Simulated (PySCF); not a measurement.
Predicted microwave data (PBE0/pcSseg-1 in PySCF (dipole) on a GFN2-xTB geometry, gas phase) for one isomer of C8H10OS:

```
Rotational constants : A = 2841, B = 652.7, C = 615.9 MHz
Dipole components    : |μa| = 3.75 D, |μb| = 0.88 D, |μc| = 0.95 D
Inertial defect      : -131.62 u·Å²
κ                    : -0.97
```

**Question.** Which structure is it? (One computed conformer of each.)
A. `[CH3:1][S@@:2](=[O:3])[C@H:4]1[C@H:5]2[CH:6]=[CH:7][C@@H:8]1[CH:9]=[CH:10]2` with C1–S2–C4–C5 77°
B. `[CH3:1][c:2]1[cH:3][cH:4][c:5]([S@@:6]([CH3:7])=[O:8])[cH:9][cH:10]1` with C4–C5–S6–C7 -102°
C. `[CH3:1][S@@:2](=[O:3])[CH2:4][c:5]1[cH:6][cH:7][cH:8][cH:9][cH:10]1` with C1–S2–C4–C5 64°, S2–C4–C5–C6 -114°
D. `[CH3:1][O:2][c:3]1[cH:4][cH:5][cH:6][c:7]([S:8][CH3:9])[cH:10]1` with C1–O2–C3–C4 179°, C6–C7–S8–C9 6°

**Answer.** C. It is C[S@@](=O)Cc1ccccc1, a near-prolate asymmetric top, point group C1. The candidates at the same level (rigid rotor, commonest isotopes):

```csv
SMILES,A (MHz),B (MHz),C (MHz),μa (D),μb (D),μc (D),Δ (u·Å²),point group,rotor
COc1cccc(SC)c1,2222,700.3,536.5,0.71,0.19,0.12,-7.05,near Cs,asymmetric top
C[S@@](=O)Cc1ccccc1,2841,652.7,615.9,3.75,0.88,0.95,-131.62,C1,near-prolate asymmetric top
C[S@@](=O)[C@H]1[C@H]2C=C[C@@H]1C=C2,2358,950.5,887.0,2.44,2.94,0.64,-176.23,C1,near-prolate asymmetric top
Cc1ccc([S@@](C)=O)cc1,3055,645.9,583.4,2.78,2.76,1.09,-81.61,C1,near-prolate asymmetric top
```

`Cc1ccc([S@@](C)=O)cc1` has A 8 % too high; `C[S@@](=O)[C@H]1[C@H]2C=C[C@@H]1C=C2` has B 46 % too high; `COc1cccc(SC)c1` has A 22 % too low. No structure here is proved a minimum.

Timing: 4 timed runs behind this (PBE0/pcSseg-1 NMR shielding; inputs of 20 atoms) needed 38 to 54 s of wall time each, on one thread of Arm Neoverse V1 or Arm Neoverse V2 (where recorded). Some hosts were shared, so the times are rough.
